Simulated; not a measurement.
Polarisability of neutral hassium, [Rn] 5f14 6d6 7s2, at imaginary frequency. Calculated with a radial shooting solver on a logarithmic mesh with Libxc functionals: scalar-relativistic Kohn-Sham, PBE, spin-polarised, spherical densities, finite nucleus; open shells are filled with parallel spins first (spin-orbit coupling, left out, can overturn this in heavy ions); Fermi nuclear charge, rms radius 5.97 fm (estimated from 0.836 A^(1/3) + 0.57 fm). Response by self-consistent Sternheimer equations with the Hartree and adiabatic LDA kernel, the relativistic mass of each level held fixed and spin-orbit coupling left out.

w (hartree)  alpha1(iw) (bohr^3)
0.00266                    47.14
0.0143                     47.00
0.0360                     46.28
0.0697                     44.19
0.118                      40.08
0.186                      33.98
0.280                      26.77
0.413                      19.70
0.605                      13.66
0.892                      8.918
1.35                       5.446
2.12                       3.049
3.59                       1.503
6.94                      0.5854
17.5                      0.1330

Static values: alpha1 = 47.14 bohr^3 (6.986 angstrom^3; uncoupled 98.96). C6 = 590.7, triple-dipole C9 = 18850 atomic units. One-pole (London) frequency 4 C6 / (3 alpha1^2) = 0.354 hartree, against 0.142 for minus the highest occupied eigenvalue. Recommended static value: 36 bohr^3 (Schwerdtfeger and Nagle, 2023 table).

Run time: the calculation behind this took 2.8 s on one thread (processor not recorded).
